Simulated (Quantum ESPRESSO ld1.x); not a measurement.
One sound ld1.x (Quantum ESPRESSO 7.5) input for the gold ion Au+ gives E = -17869.702 hartree in 33 iterations:

```
 &input
    zed=79.0,
    iswitch=1,
    rel=0,
    dft='BLYP',
    config='[Xe] 4f14 5d10',
    prefix='ld1',
    max_out_wfc=37,
    file_charge='ld1.rho',
 /
```

Changed or added lines, one case at a time, and what came of them:

- atom='Jo' (without zed): crashed. The symbol names no element; the program warns, takes a nuclear charge of zero and dies without a result.
- config='[Xe] 4f14 5d10 5d10': refused. The program stops in el_config with "wavefunction 5D found too many times": a shell may stand twice only as spin up and down (lsd = 1) or as its two j (rel = 2, l > 0), within their capacities.
- xmin=-20.0: refused. The program stops in do_mesh with "ndmx is too small": a lower xmin needs more points.
- config='[Xe] 4f14 5d10 6p4': not converged. The string holds 82 electrons for Z = 79, so the species has charge -3 and is not the one meant. The extra electrons are not bound, and the cycle does not converge.
- dft='B3LYP': silently wrong. The run ends normally but computes no exact exchange: ld1.x 7.5 accepts the name and uses a semilocal functional in its place (index line 7 12 9 7 0 0 0). The numbers are not those of the hybrid.
- tr2=1e-2: inaccurate. The cycle stops early, after 11 iterations, and the energy is off by -0.551 hartree against the sound run.
- zed=104.0: refused. The program stops in ld1_readin with "wrong nuclear charge zed: 104.00": zed must lie above 0 and at most 103.
